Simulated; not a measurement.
Cost and result up the ladder for C₁₀H₁₂CuF₆O₆ (relaxed from a model of cis-Cu(H2O)2(tfac)2, whose bonding it doesn't keep) (35 atoms). The state is a doublet with charge 0. Geometry: PBE-D4/def2-SVP.

| atom | x (Å) | y (Å) | z (Å) |
| --- | --- | --- | --- |
| Cu1 | -0.316 | -0.824 | 0.789 |
| O2 | 2.778 | -1.028 | 1.737 |
| H3 | 2.243 | -0.351 | 2.214 |
| H4 | 2.614 | -0.752 | 0.798 |
| O5 | 0.581 | -2.404 | 1.746 |
| H6 | 1.543 | -2.047 | 1.795 |
| H7 | 0.589 | -3.104 | 1.065 |
| O8 | 1.414 | -0.515 | -0.548 |
| C9 | 1.312 | -0.652 | -1.805 |
| C10 | 2.443 | -0.118 | -2.657 |
| C11 | 0.213 | -1.300 | -2.450 |
| C12 | -0.810 | -1.983 | -1.782 |
| C13 | -1.849 | -2.755 | -2.628 |
| F14 | -1.803 | -4.070 | -2.326 |
| F15 | -1.641 | -2.631 | -3.959 |
| F16 | -3.090 | -2.307 | -2.360 |
| O17 | -1.026 | -2.111 | -0.529 |
| H18 | 3.376 | -0.663 | -2.405 |
| H19 | 2.619 | 0.947 | -2.401 |
| H20 | 2.255 | -0.211 | -3.742 |
| H21 | 0.202 | -1.333 | -3.545 |
| O22 | 0.413 | 0.377 | 2.182 |
| C23 | 0.040 | 1.585 | 2.397 |
| C24 | 0.805 | 2.320 | 3.471 |
| C25 | -1.002 | 2.247 | 1.705 |
| C26 | -1.742 | 1.659 | 0.664 |
| C27 | -2.831 | 2.505 | -0.038 |
| F28 | -2.509 | 2.675 | -1.337 |
| F29 | -2.975 | 3.730 | 0.518 |
| F30 | -4.020 | 1.878 | 0.025 |
| O31 | -1.642 | 0.492 | 0.180 |
| H32 | 1.870 | 2.403 | 3.170 |
| H33 | 0.782 | 1.730 | 4.410 |
| H34 | 0.406 | 3.332 | 3.662 |
| H35 | -1.240 | 3.280 | 1.985 |

The program on 2 threads of AMD EPYC 7R13 on a shared host and a share (18 GiB) of an NVIDIA H100 80GB HBM3. Times are rough, and most runs start from the orbitals of an earlier one. ωB97M-V/def2-TZVP serves as the yardstick here, not as an exact answer. Differences are given only for rows in sets of like size (and for xTB, whose basis is part of the method), since another set adds its own error. Binding counts from free atoms at the same level (Cu doublet, O triplet, H doublet, C triplet, F doublet; other spins of the atoms weren't run), without zero-point energy or a counterpoise term.

The 6-31G sets use Cartesian d functions. B3LYP takes the VWN-RPA correlation. Correlated methods freeze 31 core orbitals. The rows differ in basis, and correlated rows in double-zeta sets carry the largest basis error. Single mean-field runs in def2-TZVP are fitted with def2-universal-jkfit. In the doublet geometry the species has come apart into loosely held pieces. No other spin state of charge 0 was run.

Correlated methods converge slowly with the basis, most of all in double-zeta sets.

```csv
level,functions,wall time,binding energy per atom (eV),difference from ωB97M-V/def2-TZVP (eV)
PBE-D4/def2-SVP,399,7 s,4.76,–
B3LYP-D4/6-31G,251,9 s,4.28,–
HF/6-31G,251,9.5 s,2.80,–
PBE0-D4/def2-SVP,399,11 s,4.57,–
revPBE-D4/def2-TZVP,799,12 s,4.47,0.03
PBE-D4/def2-TZVP (with forces),799,12 s,4.63,0.19
MP2/def2-SVP,399,16 s,4.37,–
r2SCAN-D4/def2-TZVP (with forces),799,17 s,4.48,0.04
PBE0-D4/def2-TZVP,799,20 s,4.46,0.02
ωB97M-V/def2-TZVP,799,23 s,4.44,0.00
```
